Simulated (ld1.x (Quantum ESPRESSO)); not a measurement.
# Cutoff test, Ta (Z = 73), TM

| Quantity | Value |
| --- | --- |
| Element | Ta |
| Generator | ld1.x (Quantum ESPRESSO) 7.5 |
| Type | norm-conserving Troullier–Martins (Kleinman–Bylander form) |
| Functional | PBE |
| Relativity | scalar-relativistic |
| Frozen core | [Kr] 4d10 4f14 |
| Valence charge | 13 |
| Reference configuration | 5s2 5p6 5d3 6s1 6p0 (charge +1) |
| Partial waves | 5p (bound): rc 1.35 bohr; 5d (bound): rc 2.55 bohr; 5s (bound): rc 1.00 bohr |
| Local potential | the s channel |
| Core correction | Bessel-smoothed model core, default radius (core density twice the valence density) |

Occupied shells without a wave of their own: 6s. They enter only through the test configuration that unscreens the potential, and ld1.x also counts them in the model core charge.

The pseudo-atom Hamiltonian at the reference potential is diagonalised in spherical Bessel functions j_l(qr) that vanish at 20 bohr, with q² up to the cutoff. All-electron valence levels (Ry): 5p -3.4266, 6p -0.4860, 5d -0.7707, 5s -5.8950, 6s -0.8540.

**Question.** How do the lowest levels (Ry) of each channel move with the cutoff, and are there ghosts?

**Answer.**

| cutoff (Ry) | p #1 | p #2 | d #1 | d #2 | s #1 | s #2 | f #1 | Σ f·Δε (mRy) |
| --- | --- | --- | --- | --- | --- | --- | --- | --- |
| 8 | -2.9199 | -0.4280 | -0.5525 | -0.1384 | -4.6823 | -0.7087 | -0.0657 | 6272.4 |
| 21 | -3.3008 | -0.4745 | -0.7657 | -0.1624 | -5.4601 | -0.7922 | -0.0659 | 1708.7 |
| 45 | -3.4169 | -0.4859 | -0.7707 | -0.1630 | -5.8344 | -0.8535 | -0.0659 | 186.8 |
| 80 | -3.4243 | -0.4871 | -0.7707 | -0.1630 | -5.8751 | -0.8575 | -0.0659 | 57.4 |
| 140 | -3.4266 | -0.4873 | -0.7707 | -0.1630 | -5.8926 | -0.8602 | -0.0659 | 5.8 |
| 260 | -3.4267 | -0.4873 | -0.7707 | -0.1630 | -5.8950 | -0.8605 | -0.0659 | 0.2 |
| 400 | -3.4267 | -0.4873 | -0.7707 | -0.1630 | -5.8951 | -0.8605 | -0.0659 | 0.0 |

Result: no extra level below or beside the all-electron valence levels (p, d, s, f tested); 10 mRy is reached at 110 Ry and 1 mRy at 200 Ry.

ld1.x takes every shell without a wave as core, so the model core holds the 6s electrons as well and exchange and correlation see them twice. This cancels in the reference configuration, but the file is broken for other ones, and its errors say nothing about a proper core correction. Its largest configuration-test error is -397 meV.

Cost: the calculation behind this took 2.2 s of wall time on one thread (processor not recorded).
